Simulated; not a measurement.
Calculated with an electronic-structure code (gas phase, PBE0-D4/def2-TZVP geometries, no zero-point term in ΔE). CCSD(T)/CBS adds triple-zeta CCSD(T) − MP2 to the extrapolated MP2 energy (def2 sets, frozen cores). This one scheme is used for every species. One conformer a species, not always the lowest. Close contacts that the SMILES don't draw, and that count in the energies: Al···Cl 2.46 Å in `Cl[CH2][AlH][Cl]`.

Reaction (redistribution): `N#[C][AlH][Cl]` + `FB(Cl)CCl` → `Cl[CH2][AlH][Cl]` + `N#CB(F)Cl`

`N#[C][AlH][Cl]`:

Cartesian coordinates in Å:
```
N 1.020 0.102 -2.198
C 0.506 0.054 -1.166
Al -0.396 -0.027 0.533
Cl 0.825 -0.077 2.211
H -1.956 -0.051 0.620
```

`FB(Cl)CCl`:

Cartesian coordinates in Å:
```
F -1.303 0.510 -1.321
B -0.815 0.268 -0.124
Cl -1.747 0.778 1.264
C 0.579 -0.435 0.030
Cl 1.746 0.927 -0.033
H 0.816 -1.104 -0.796
H 0.723 -0.944 0.980
```

`Cl[CH2][AlH][Cl]`:

Z-matrix (Å, degrees):
```
C
Al 1 1.946
Cl 1 1.854 2 80.7
H 1 1.087 2 122.4 3 103.3
H 1 1.087 2 121.2 3 -103.3
Cl 2 2.100 1 117.0 3 95.3
H 2 1.570 1 122.4 3 -88.0
```

`N#CB(F)Cl`:

Cartesian coordinates in Å:
```
N 0.321 0.237 -2.107
C 0.105 0.130 -0.982
B -0.162 -0.023 0.525
F -1.298 0.395 1.018
Cl 1.034 -0.740 1.546
```

```json
{"species": "`N#[C][AlH][Cl]`", "CCSD(T)/CBS(def2) energy (Eh)": "-795.20880"}
{"species": "`FB(Cl)CCl`", "CCSD(T)/CBS(def2) energy (Eh)": "-1083.50421"}
{"species": "`Cl[CH2][AlH][Cl]`", "CCSD(T)/CBS(def2) energy (Eh)": "-1201.49759"}
{"species": "`N#CB(F)Cl`", "CCSD(T)/CBS(def2) energy (Eh)": "-677.20405"}
```

(1) Work out ΔE.

Largest T1 diagnostic among the species: 0.014.

Results:

(1) ΔE = (-1201.49759) + (-677.20405) − (-795.20880) − (-1083.50421) = 0.01137 Eh = +29.9 kJ/mol.

In def2-TZVPP, CCSD(T) changes the Hartree–Fock value by −14.6 kJ/mol (the triples alone add −3.3 kJ/mol) and MP2 changes it by −15.6 kJ/mol. From BLYP to BHLYP (50 % exact exchange), in def2-TZVPP and without D4, ΔE moves by +10.0 kJ/mol. Leaving LDA and LC-ωPBE aside and taking each functional with its dispersion term where it has one, the values, not all of them listed here, spread over 15.4 kJ/mol, from PBE-D4 to BHLYP-D4. LDA lies −4.8 kJ/mol from PBE without D4.

Wall-clock times of runs on species here (5 to 7 atoms): PBE-D4/def2-TZVPP single point (4 runs), 1.3 to 3.5 s each on 2 threads; LC-wPBE/def2-TZVPP single point (4 runs), 1.4 to 3.3 s each on 2 threads; PBE0-D4/def2-TZVPP single point (4 runs), 1.4 to 8.1 s each on 2 threads; PBE0-D4/def2-TZVP relaxation (4 runs), 14 to 40 s each on 2 threads; CCSD(T)/def2-TZVPP single point (4 runs), 2.4 s to 2.1 min each on 2 threads, plus one NVIDIA H100 GPU for one of the runs; PBE0-D4/def2-TZVP vibrational analysis (4 runs), 35 s to 2.5 min each on 2 threads. They ran on AMD EPYC 7R13 or Arm Neoverse V1. The hosts and some GPUs were shared, so the times are rough. The program was a development build.
